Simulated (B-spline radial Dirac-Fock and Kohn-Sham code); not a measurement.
## Binding energies of Ni⁴⁺

System: Ni⁴⁺, [Ar] 3d6, inside a Watson sphere of charge -4 and radius 1.8 Å (a model of the Madelung potential; inside it an electron's potential energy is raised by 32.0 eV); nuclear rms radius 3.7757 fm (A = 58).

Model: multi-electron Dirac-Fock with separately optimised hole states, Breit and Lamb-shift corrections added in first order. Program: an atomic code on a B-spline grid. Electron correlation is not included. Energies are counted from the vacuum level.

All terms are in eV, carry their sign (relaxation lowers the binding energy) and add up to the binding energy; ⟨r⟩ is the mean radius of the orbital in the initial state.

| subshell | −ε (Koopmans) | relaxation | Gaunt | retardation | self-energy | vacuum polarisation | binding energy | ⟨r⟩ (bohr) |
| --- | --- | --- | --- | --- | --- | --- | --- | --- |
| 1s | 8439.7 | -40.70 | -10.52 | 0.66 | -5.08 | 0.45 | 8384.5 | 0.054 |
| 2s | 1085.3 | -17.26 | -0.69 | 0.02 | -0.52 | 0.04 | 1066.9 | 0.243 |
| 2p1/2 | 946.2 | -19.03 | -1.30 | 0.13 | 0.07 | 0.00 | 926.1 | 0.213 |
| 2p3/2 | 928.5 | -18.77 | -0.90 | 0.14 | 0.02 | 0.00 | 909.0 | 0.216 |
| 3s | 166.5 | -3.30 | -0.08 | 0.00 | -0.08 | 0.01 | 163.1 | 0.727 |
| 3p1/2 | 121.0 | -3.16 | -0.14 | 0.02 | 0.01 | 0.00 | 117.7 | 0.752 |
| 3p3/2 | 118.6 | -3.07 | -0.09 | 0.02 | 0.00 | 0.00 | 115.4 | 0.761 |
| 3d | 48.81 | -2.73 | 0.01 | 0.00 | 0.00 | 0.00 | 46.10 | 0.835 |

For the deepest level, K (1s), the Breit terms make up -0.118 % of the binding energy, QED -0.055 % and orbital relaxation -0.485 %.

Values without a named source are computed, but for edge energies of neutral atoms, which are taken from tables.
